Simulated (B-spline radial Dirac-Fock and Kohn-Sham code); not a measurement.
**Photoemission from Ra at 3070 eV, detector at θ = 54.7°, φ = 180°**

System: neutral radium in the configuration [Rn] 7s2. These are calculated numbers from a radial B-spline solver; the model is Dirac-Hartree-Slater photoionisation with a Latter tail; cross sections with all multipoles, angular parameters from the dipole term and its interference with E2. Thresholds are tabulated edges, those marked * orbital energies of the model. For linearly polarised light dσ/dΩ = σ/(4π) [1 + β P₂(cos θ) + (δ + γ cos²θ) sin θ cos φ], with θ from the polarisation vector and φ the angle between the beam and the projection of the electron momentum on the plane normal to the polarisation. The dipole factor is 1 + βP₂ and the non-dipole term is the rest of the bracket. Open shells are filled statistically over j.

The run's input, task.json:

```json
{"items": [{
  "Z": 88,
  "q": 0,
  "cfg": [[1, 0, 2], [2, 0, 2], [2, 1, 6], [3, 0, 2], [3, 1, 6], [3, 2, 10], [4, 0, 2], [4, 1, 6], [4, 2, 10], [4, 3, 14], [5, 0, 2], [5, 1, 6], [5, 2, 10], [6, 0, 2], [6, 1, 6], [7, 0, 2]],
  "A": 226,
  "rrms": 5.7211,
  "do": "xps",
  "hv": [51.2, 58.2, 80, 118.0, 129.0, 137.0, 197.0, 237.0, 285.0, 300, 400, 437.0, 568.0, 593.0, 798.0, 814.0, 839.0, 879.0, 1486.9, 2000, 2500.0, 2810.0, 3070.0, 3450.0, 3620.0, 4310.0, 5414.7, 6000, 9251.7, 10300.0],
  "edges": {"K": 103922.0, "L1": 19237.0, "L2": 18484.0, "L3": 15444.0, "M1": 4822.0, "M2": 4490.0, "M3": 3792.0, "M4": 3248.0, "M5": 3105.0, "N1": 1208.0, "N2": 1058.0, "N3": 879.0, "N4": 636.0, "N5": 603.0, "N6": 299.0, "N7": 299.0, "O1": 254.0, "O2": 200.0, "O3": 153.0, "O4": 68.0, "O5": 68.0}
}]}
```

Launch: `python xray2_run.py task.json out`

```
subshell  threshold (eV)  σ (kb)     β      γ       δ  dipole factor  non-dipole term  dσ/dΩ (kb/sr)
      4s          1208.0    10.7  1.79   0.63  -0.001          1.002           -0.171          0.709
   4p1/2          1058.0    13.2  1.60   0.31  -0.002          1.001           -0.081          0.963
   4p3/2           879.0    33.2  1.57   0.09   0.000          1.001           -0.025           2.58
   4d3/2           636.0    38.9  1.31  -0.03   0.026          1.001           -0.014           3.06
   4d5/2           603.0    54.3  1.35   0.01   0.024          1.001           -0.022           4.23
   4f5/2           299.0    23.2  1.07   0.52   0.134          1.001           -0.251           1.38
   4f7/2           299.0    29.1  1.05   0.54   0.135          1.001           -0.258           1.72
      5s           254.0    2.93  1.82   0.41  -0.002          1.002           -0.109          0.208
   5p1/2           200.0    3.28  1.70   0.13  -0.009          1.001           -0.029          0.254
   5p3/2           153.0    7.55  1.66   0.01  -0.001          1.001           -0.001          0.601
   5d3/2           68.00    6.53  1.40   0.03   0.028          1.001           -0.032          0.504
   5d5/2           68.00    8.99  1.41   0.08   0.025          1.001           -0.041          0.687
      6s          38.98*   0.575  1.82   0.37  -0.003          1.002           -0.098         0.0414
   6p1/2          24.33*   0.535  1.71   0.11  -0.009          1.002           -0.022         0.0417
   6p3/2          18.06*    1.13  1.68   0.00  -0.001          1.001           +0.002         0.0904
      7s           4.55*  0.0546  1.82   0.36  -0.003          1.002           -0.096        0.00394
```
